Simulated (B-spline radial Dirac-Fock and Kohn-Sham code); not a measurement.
## Subshell photoionisation cross sections of Db⁵⁺ against photon energy

System: dubnium as Db⁵⁺, configuration 1s2 2s2 2p6 3s2 3p6 3d10 4s2 4p6 4d10 4f14 5s2 5p6 5d10 5f14 6s2 6p6 (predicted ground configuration).

The computed values come from a radial atomic solver: a relativistic central-field model (Hartree-Slater potential of the initial state, Latter tail, multipole expansion of the photon field, Dirac-Fock thresholds). Values are in kb per electron; a dash marks an energy below the computed threshold. Values for outer subshells far above threshold carry numerical ripple of a few per cent.

```
hν (eV)     4d5/2     4f5/2     4f7/2     5f7/2     6p1/2
    400         –         –         –      29.5      9.56
    600         –         –         –      38.5      3.65
   1260         –       141       137      14.5      1.14
   1340      52.2       123       119      12.8      1.07
   1970      34.6      47.6      45.1      5.28     0.707
 2984.4      17.4      14.3      13.4      1.73     0.432
 8047.8      1.77     0.493     0.441    0.0679     0.108
 9251.7      1.21     0.292     0.260    0.0407    0.0848
  15000     0.297    0.0443    0.0385   0.00633    0.0365
  17200     0.194    0.0254    0.0219   0.00364    0.0281
  30000    0.0315   0.00247   0.00207  0.000355   0.00895
  35300    0.0180   0.00122   0.00101  0.000176   0.00628
  77400   0.00108  3.93e-05  3.06e-05  5.42e-06  0.000991
  81000  0.000917  3.22e-05  2.49e-05  4.43e-06  0.000886
 115000  0.000253  6.95e-06  5.23e-06  9.38e-07  0.000368
```

At 115000 eV the multipoles beyond E1 give 57.3 % of 4d5/2, 74.0 % of 4f5/2, 73.5 % of 4f7/2, 73.3 % of 5f7/2, 25.0 % of 6p1/2.
